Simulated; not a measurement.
The numbers below are computed, except where a source is named.
Bh VIII, configuration [Rn] 5f14.

Level of theory: scalar-relativistic Kohn-Sham, LDA (Slater exchange, VWN5 correlation), spin-polarised, spherical densities, finite nucleus; Fermi nuclear charge, rms radius 5.97 fm (estimated from 0.836 A^(1/3) + 0.57 fm) (a radial shooting solver on a logarithmic mesh with Libxc functionals).

Energy parts (eV):
| part | energy |
|---|---|
| total | -1127915.76 |
| kinetic | 1437972.38 |
| electron-nucleus | -2948706.04 |
| Hartree | 399225.51 |
| exchange-correlation | -16407.62 |

Orbitals (lengths in bohr, moments of r in powers of bohr):
orbital,occ.,eigenvalue (eV),<r^4>
1s,2,-169830.9,8.325e-08
2s,2,-33881.65,0.00001046
2p,6,-26294.14,0.00001161
3s,2,-9021.332,0.0003697
3p,6,-6981.770,0.0005124
3d,10,-5616.524,0.0004076
4s,2,-2565.523,0.006989
4p,6,-1903.946,0.01079
4d,10,-1384.110,0.01314
4f,14,-882.5658,0.01240
5s,2,-695.4297,0.1053
5p,6,-477.6509,0.1869
5d,10,-292.7462,0.3359
5f,14,-123.0387,1.046
6s,2,-183.9308,2.013
6p,6,-127.7896,4.535

The highest occupied level is 5f at -123.04 eV. The density falls to 0.001 e/bohr^3 at r = 2.68 bohr. For comparison, the ionisation energy in NIST's Atomic Spectra Database is 134 eV (theoretical). In exact Kohn-Sham theory the highest level is minus the ionisation energy, but local and semilocal functionals leave it too shallow, through self-interaction and a potential that decays too fast; potentials with the right tail come closer.

Beside tabulated values, note that scalar-relativistic runs lack spin-orbit coupling.

Cost: the run behind this took 0.31 s on one thread (processor not recorded).
